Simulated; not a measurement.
Consider the cleavage of the Zn–B bond: `C[BH][ZnH]` + CH₃OH → `C[O][ZnH]` + `BC`.

Calculated with an electronic-structure code (gas phase, PBE0-D4/def2-TZVP geometries, no zero-point term in ΔE). CBS: MP2 limit from def2 TZ/QZ plus the TZ coupled-cluster correction, frozen cores. This one scheme is used for every species. Functionals use def2-TZVPP. Scalar relativity is left out up to krypton.

```
     species  B97M-V energy (Eh)
`C[BH][ZnH]`         -1844.99063
       CH₃OH          -115.74555
 `C[O][ZnH]`         -1894.78970
        `BC`           -65.97270
```

Question: Work out ΔE.

Answer: ΔE = (-1894.78970) + (-65.97270) − (-1844.99063) − (-115.74555) = -0.02622 Eh = -68.8 kJ/mol. CCSD(T)/CBS gives -70.5 kJ/mol.

Question: What do rigid-rotor, harmonic-oscillator terms from PBE0-D4/def2-TZVP frequencies (298.15 K, 1 bar) make of the CCSD(T)/CBS value? (An estimate is asked.)

Answer: The calculation gave: ΔZPE = -5.8 kJ/mol, ΔH = -76.0 kJ/mol, ΔS = 5 J/(mol·K), ΔG = -77.4 kJ/mol.

Largest T1 diagnostic among the species: 0.017.

In def2-TZVPP, CCSD(T) changes the Hartree–Fock value by +10.9 kJ/mol (the triples alone add +0.8 kJ/mol) and MP2 by +4.4 kJ/mol. Leaving LDA and LC-ωPBE aside and taking each functional with its dispersion term where it has one, the values, not all of them listed here, spread over 16.1 kJ/mol, from B2PLYP to PBE-D4.

Wall times of runs on species here (6 to 8 atoms): PBE0-D4/def2-TZVPP single point (4 runs), 1.2 to 3.1 s each; PBE0-D4/def2-TZVP vibrational analysis (4 runs), 29 s to 1.7 min each. They ran on 2 threads of AMD EPYC 7R13 or Arm Neoverse V1 (where recorded). Some hosts were shared, so the times are rough. The program was a development build.
